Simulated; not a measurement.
Reactions of C2H5ClO2Si (`O=COC[SiH2]Cl`).

Program: an electronic-structure code. Geometries: PBE0-D4/def2-TZVP. ΔE: electronic, gas phase. CCSD(T)/CBS adds triple-zeta CCSD(T) − MP2 to the extrapolated MP2 energy (def2 sets, frozen cores). This one scheme is used for every species, atoms too. DFT in def2-TZVPP. No spin–orbit coupling; open shells (•) take unrestricted orbitals. Spin–orbit coupling would lower the free atoms: a little for C, Cl, O, Si. One conformer a species, not always the lowest.

```
                                                   reaction  CCSD(T)/CBS(def2) (kcal/mol)
             `O=COC[SiH2]Cl` + HCl → `ClC[SiH2]Cl` + `O=CO`                          -6.8
           `O=COC[SiH2]Cl` → 2 C• + Cl• + 5 H• + 2 O• + Si•                             ?
               `O=COC[SiH2]Cl` + H₂S → `O=COC[SiH2]S` + HCl                           9.8
`O=COC[SiH2]Cl` + `O[SiH2]F` → `F[SiH2]O[SiH2]Cl` + `COC=O`                             ?
              `O=COC[SiH2]Cl` + H₂S → `O=COCS` + `[SiH3]Cl`                           9.2
                `O=COC[SiH2]Cl` + H₂ → `COC=O` + `[SiH3]Cl`                          -8.1
`O=COC[SiH2]Cl` + `C[SiH2]O` → `C[SiH2]O[SiH2]Cl` + `COC=O`                         -33.7
```

(1) Fill in the missing values. (An estimate is asked.)

Largest T1 diagnostic: 0.016, for `O=CO`.

Results:

(1) The calculation gave: `O=COC[SiH2]Cl` → 2 C• + Cl• + 5 H• + 2 O• + Si•: +1007.7 kcal/mol; `O=COC[SiH2]Cl` + `O[SiH2]F` → `F[SiH2]O[SiH2]Cl` + `COC=O`: -32.1 kcal/mol.

Wall-clock times of runs on species here (2 to 12 atoms): PBE0-D4/def2-TZVPP single point (14 runs), 0.05 to 7.5 s each on 2 to 4 threads, plus one NVIDIA H100 GPU for one of the runs; PBE0-D4/def2-TZVP vibrational analysis (13 runs), 0.15 s to 5.6 min each on 2 to 4 threads. They ran on various AMD EPYC, Arm Neoverse and Intel Xeon processors (where recorded). Some hosts and some GPUs were shared with other jobs. The program was a development build.
